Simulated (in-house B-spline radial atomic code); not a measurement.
**RPA and G0W0 on HSE06: the berkelium ion Bk⁴⁺**

Configuration [Rn] 5f7, highest spin, mean-field start HSE06. Computed with a B-spline radial code for spherical atoms: all electrons, scalar-relativistic (spin-free one-electron X2C), finite nucleus, each spin shell either full or empty, empty states to l = 9 with an (l + 1/2)⁻⁴ tail; G0W0 by contour deformation at full frequency.

Without the two-electron picture change, the correlation of inner shells comes somewhat too large for so heavy an element.

Command:
```bash
python run_gw.py task.json out
```
Settings (radii: box in bohr, nucleus in fm):
```
Z                        97
electrons                93
configuration            [Rn] 5f7
hamiltonian              x2c
method                   hse06
lmax                     9
rms_radius               5.81532
spin_polarised           True
box_radius               11.96
intervals                67
```

Run time, properties included: 19 s on 1 thread of Arm Neoverse N1, with other jobs on the host.

Energies (hartree):

| term | value |
| --- | --- |
| mean-field total | -32084.80721 |
| Hartree-Fock functional on these orbitals | -32076.46621 |
| direct second order | -9.7768 |
| second-order exchange | 2.4174 |
| SOSEX correction | 2.2807 |

Task: What is the RPA correlation energy, and what remains with SOSEX?

Result: RPA gives -8.6453 hartree (-2.53 eV per electron); RPA + SOSEX gives -6.3645, and the second-order doubles -7.3594 hartree (no singles). SOSEX takes back 26 % of the RPA value.

Quasi-particle levels (eV):

```tsv
level	occupied	mean field	Σx - vxc	Σc	QP weight	G0W0
5f up	yes	-51.22	-6.93	?	?	?
6p down	yes	-64.21	-4.49	-1.24	0.947	-69.94
5f down	no	-41.78	11.38	-6.36	0.933	-36.76
```

G0W0 = mean field + (Σx - vxc) + Σc, with Σc (partial-wave tail included) taken at the quasi-particle energy. Only the outer levels were computed. Levels of low weight are left out.

Task: Where does G0W0 put 5f up?

Result: At -57.50 eV, with Σc = 0.65 eV and a quasi-particle weight of 0.932. The tabulated removal energy is 56 ± 1.9 eV (NIST, tabulated theory); the calculation leaves out spin-orbit coupling, Breit and QED terms, and what these don't explain is the method's own error.
